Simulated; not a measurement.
Values are calculated unless marked as measured or tabulated.
Species: a nucleus of charge 92.8 with 93 electrons. Configuration: [Rn] 5f4 6d1 7s2. Level of theory: Dirac Kohn-Sham, PBEsol, spin-unpolarised, spherical densities, finite nucleus; open shells are shared between the two j in proportion to 2j + 1; Fermi nuclear charge, rms radius 5.7436 fm (a radial shooting solver on a logarithmic mesh with Libxc functionals).

Normalised radial functions P(r) = r R(r) (large component), r in bohr:

```
   r/bohr * 6p3/2, o 6d5/2 (the largest magnitude, 0.865, reaches the edge; | marks zero, & curves that meet)
 0.001206                             &
 0.001416                             &
 0.001675                             &
 0.001965                             &
 0.002306                             &
 0.002706                             &
 0.003176                             &
 0.003727                             &
 0.004373                             o*
 0.005132                             o*
 0.006023                             o*
 0.007068                             o*
 0.008294                             o*
 0.009733                             o *
  0.01151                             o *
  0.01351                             o  *
  0.01586                             o  *
  0.01861                             o   *
  0.02184                             o   *
  0.02562                             |o   *
  0.03007                             |o   *
  0.03529                             |o   *
  0.04141                             | o *
   0.0486                             | o*
  0.05703                             |* o
  0.06692                            *|  o
  0.07853                         *   |  o
   0.0929                       *     |  o
    0.109                      *      |  o
   0.1279                       *     | o
   0.1501                         *   o
   0.1762                            o|*
   0.2068                          o  |    *
   0.2426                        o    |        *
   0.2847                        o    |        *
   0.3341                         o   |      *
   0.3921                            o|*
   0.4601                      *      | o
     0.54                *            |    o
   0.6337               *             |      o
   0.7496                   *         |      o
   0.8797                            *|    o
    1.032                             |o       *
    1.211                         o   |                  *
    1.422                    o        |                        *
    1.668                o            |                          *
    1.958             o               |                        *
    2.297            o                |                   *
    2.696            o                |             *
    3.164             o               |        *
    3.713              o              |    *
    4.357                 o           | *
    5.154                   o         |*
    6.048                      o      *
    7.098                        o    *
    8.329                         o   *
    9.775                           o *
    11.47                            o*
    13.46                            o*
```

6p3/2: eigenvalue -19.932 eV, 4 radial nodes at r = 0.0616, 0.173, 0.397, 0.900 bohr, <r> = 1.87 bohr, 90 % of the charge inside 2.71 bohr. 6d5/2: eigenvalue -0.913 eV, 3 radial nodes at r = 0.156, 0.414, 1.07 bohr, <r> = 3.59 bohr, 90 % of the charge inside 5.85 bohr.

Cost: the calculation behind this took 0.24 s (wall time) on one thread (processor not recorded).
